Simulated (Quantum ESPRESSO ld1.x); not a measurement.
The numbers below are computed, except where a source is named.
Q: The mean radii <r> (bohr) of the occupied orbitals of an atom or ion are listed with their occupations. Level of theory: scalar-relativistic Kohn-Sham, relativistic LDA (MacDonald-Vosko exchange, VWN5 correlation), spin-unpolarised, spherical densities, point nucleus (ld1.x of Quantum ESPRESSO 7.5).

orbital  occ.      <r>
1s          2  0.01462
2s          2  0.06143
2p          6  0.05658
3s          2   0.1584
3p          6   0.1616
3d         10   0.1465
4s          2   0.3449
4p          6   0.3697
4d         10   0.3848
4f         14   0.3877
5s          2   0.7323
5p          6   0.8257
5d         10   0.9912
6s          2    1.622
6p          4    1.937

Name the element and its charge.

A: Z = 88, radium, charge +4: Ra4+ in [Hg] 6p4. The 1s radius gives Z: for a bare nucleus <r> = (2 gamma + 1)/(2Z) with gamma = sqrt(1 - (Z/c)^2), 0.01439 bohr for Z = 88, and screening makes it slightly larger (0.01462 here). The occupations add up to 84, and the charge is Z minus that.

The calculation behind this took 1.5 s on one thread (processor not recorded).
